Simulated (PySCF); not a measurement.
## Correlation energy of No⁷⁵⁺ (nobelium, charge +75)

Starting occupation: [Ar] 3d9, 3d3/2 with m_j = -3/2, -1/2, +1/2, +3/2, 3d5/2 with m_j = -3/2, -1/2, +1/2, +3/2, +5/2. All numbers are calculated (PySCF 2.14, X2C-1e with screened-nucleus spin-orbit coupling, Gaussian nucleus, in an even-tempered Gaussian basis (15 s from 29 bohr⁻², ratio 2.8; 13 p from 38 bohr⁻², ratio 2.8; 8 d from 38 bohr⁻², ratio 2.8; 3 f from 130 bohr⁻², ratio 3)). Frozen: [Ne]; 17 electrons correlated; the 70 highest virtual spinors left out.

MP2 pair energies summed by pair of shells (mhartree):

| pair | energy | share (%) |
| --- | --- | --- |
| 3d3/2-3d5/2 | -154.90 | 24.1 |
| 3d5/2-3d5/2 | -87.83 | 13.7 |
| 3d5/2-3p3/2 | -79.58 | 12.4 |
| 3d3/2-3p3/2 | -60.14 | 9.4 |
| 3d3/2-3d3/2 | -57.74 | 9.0 |
| 3p1/2-3p3/2 | -29.60 | 4.6 |
| 3d5/2-3p1/2 | -28.86 | 4.5 |
| 3p3/2-3p3/2 | -28.75 | 4.5 |
| 3d5/2-3s1/2 | -26.37 | 4.1 |
| 3d3/2-3p1/2 | -22.77 | 3.5 |
| 3d3/2-3s1/2 | -21.86 | 3.4 |
| 3p3/2-3s1/2 | -20.06 | 3.1 |
| 3p1/2-3s1/2 | -11.27 | 1.8 |
| 3p1/2-3p1/2 | -7.27 | 1.1 |
| 3s1/2-3s1/2 | -5.27 | 0.8 |

Total MP2 correlation energy: -642.27 mhartree.

At this charge the one-electron X2C treatment keeps the bare 1/r₁₂, with no two-electron picture change or Breit term. The effect here is smaller than on the frozen 1s shell.
